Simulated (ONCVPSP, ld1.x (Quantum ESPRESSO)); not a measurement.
## Pseudopotentials across the periodic table

Generated with ld1.x 7.5 (TM, RRKJ, ultrasoft, PAW), atompaw 4.2 or ONCVPSP 4.0.1. The cutoff is in Ry: for ld1.x and atompaw files where the sum of valence levels is converged to 10 mRy in a Bessel basis, for ONCV files where the hardest occupied wave has 1 mHa per electron of residual kinetic energy. The error is the largest all-electron minus pseudo excitation energy over each file’s own test configurations (ionisations up to +4, promotions, holes and added fractions of an electron), all of which were solved. The labels leave out finer settings (local radius, basis sizes, second energies), which also bear on the numbers. Spin-polarised tests are not counted. The rows are a selection from randomly drawn settings: files with unsolved tests, undetermined cutoffs or missed reference levels are left out.

A true bound ghost makes a file unfit for plane-wave use even where its test errors are small: the radial tests pick states by their node count and pass the ghost by.

| element | potential | cutoff (Ry) | largest error (meV) | bound ghosts |
| --- | --- | --- | --- | --- |
| N | TM, LDA (PZ), non-relativistic, rc 0.85/1.75 (sp), local s, core correction yes, reference 2s2 2p3 | 55 | +1061 | none |
| N | ONCV, LDA (Perdew-Wang 92), scalar-relativistic, rc 1.15/1.55/1.35 (spd), local smoothed, core correction no, reference 2s1.75 2p3.25, qcut 4.8/7.2/6.6, projectors 2/2/2 | 183 | +291 | none |
| Sc | ONCV, LDA (Perdew-Zunger), scalar-relativistic, rc 3.05/4.00/2.80 (spd), local d, core correction yes, reference 3d1 4s1 4p1, qcut 2.2/1.7/6.5, projectors 2/1/0 | 27 | -116 | none |
| Fe | TM, PBE, scalar-relativistic, rc 2.40/3.05/1.50 (spd), local s, core correction no, reference 3d6 4s2 4p0 | 110 | -285 | none |
| Sr | ONCV, LDA (Perdew-Wang 92), scalar-relativistic, rc 2.45/2.55/2.60 (spd), local smoothed, core correction no, reference 4s2 4p6 5s1.75 5p0.25, qcut 6.4/6.7/3.3, projectors 3/3/1 | 20 | -5.3 | none |
| Hg | TM, BP86, scalar-relativistic, rc 1.40/1.45/1.50/1.30 (spdf), local smoothed, core correction no, reference 5s2 5p6 5d9 6s0 6p0 | 90 | +459 | none |

**Question.** Fill in the row for Pu: ONCV, PBE, scalar-relativistic, rc 2.40/1.90/2.55/1.30 (spdf), local smoothed, core correction yes, reference 5f6 6s2 6p6 7s1.5, qcut 6/4.1/4.5/9.4, projectors 2/2/2/1.

**Answer.** cutoff 139 Ry, largest error -11 meV, bound ghosts: s, p, d.

**Question.** Fill in the row for Zn: ONCV, PBE, scalar-relativistic, rc 1.20/0.80/1.15 (spd), local smoothed, core correction yes, reference 3s2 3p6 3d10 4s2, qcut 7.9/17.7/11.9, projectors 3/2/2.

**Answer.** cutoff 190 Ry, largest error +23 meV, bound ghosts: none.

**Question.** Fill in the row for I: TM, PBEsol, scalar-relativistic, rc 1.65/1.95/0.80 (spd), local s, core correction yes, reference 4d10 5s2 5p5.

**Answer.** cutoff 230 Ry, largest error -578 meV, bound ghosts: none.

Run times: 9 timed runs behind this took 1.4 to 5.1 s of wall time each (median 2.3 s), on one thread (processor not recorded).
